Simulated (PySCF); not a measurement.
# 1-Iodobutane GG (CCCCI, C4H9I): coupling constants with relativity

Cartesian coordinates in Å; atom numbers follow the order of the lines, from 1:
```xyz
14

C    -1.769   -0.008   -0.150
C    -0.335   -0.426   -0.435
C     0.685    0.366    0.379
C     2.101   -0.068    0.073
I     3.578    1.030    1.205
H    -1.930    1.056   -0.388
H    -2.485   -0.595   -0.744
H    -2.022   -0.149    0.913
H    -0.118   -0.302   -1.511
H    -0.212   -1.503   -0.226
H     0.573    1.443    0.169
H     0.482    0.239    1.455
H     2.278   -1.123    0.322
H     2.370    0.095   -0.979
```

Method: indirect couplings at PBE0/pcJ-1 (dyall-v2z on I), no solvent, Gaussian nuclear model, structure from PBE0-D3(BJ)/def2-SVP; PySCF 2.14 with density-fitted X2C routines.

Non-relativistic values:
```csv
coupling,atoms,J (Hz)
"1J(127I,13C)",I5 – C4,-60.2
"2J(127I,13C)",I5 – C3,2.5
"2J(127I,1H)",I5 – H13/H14,18.8
"3J(127I,13C)",I5 – C2,1.1
"3J(127I,1H)",I5 – H11/H12,5.4
"4J(127I,13C)",I5 – C1,-1.2
"4J(127I,1H)",I5 – H9/H10,-0.8
"5J(127I,1H)",I5 – H6/H7/H8,0.7
```

Q: What do scalar relativity and two-component X2C with spin–orbit coupling give?

A: 
```
    coupling          atoms  scalar (Hz)  with spin–orbit (Hz)
1J(127I,13C)        I5 – C4       -102.4                 -72.1
2J(127I,13C)        I5 – C3          2.1                  -0.8
 2J(127I,1H)   I5 – H13/H14         28.5                  21.9
3J(127I,13C)        I5 – C2         -5.3                  -0.9
 3J(127I,1H)   I5 – H11/H12          4.9                   5.9
4J(127I,13C)        I5 – C1         -2.1                  -1.2
 4J(127I,1H)    I5 – H9/H10         -0.7                  -1.0
 5J(127I,1H)  I5 – H6/H7/H8          0.8                   0.7
```

The largest listed coupling, 1J(127I,13C), ends at 1.20 times its non-relativistic value: scalar relativity adds -42.2 Hz and spin–orbit coupling +30.3 Hz. Equivalent partners are averaged, as under fast rotation. Couplings to strongly quadrupolar nuclei (127I) are seldom resolved in solution.

Time and hardware: 3 timed runs behind this (PBE0/pcJ-1 I:dyall-v2z indirect spin-spin coupling; inputs of 14 atoms) needed 2.9 to 4.6 min of wall time each, on one thread of Arm Neoverse V1. The hosts were shared with other jobs.
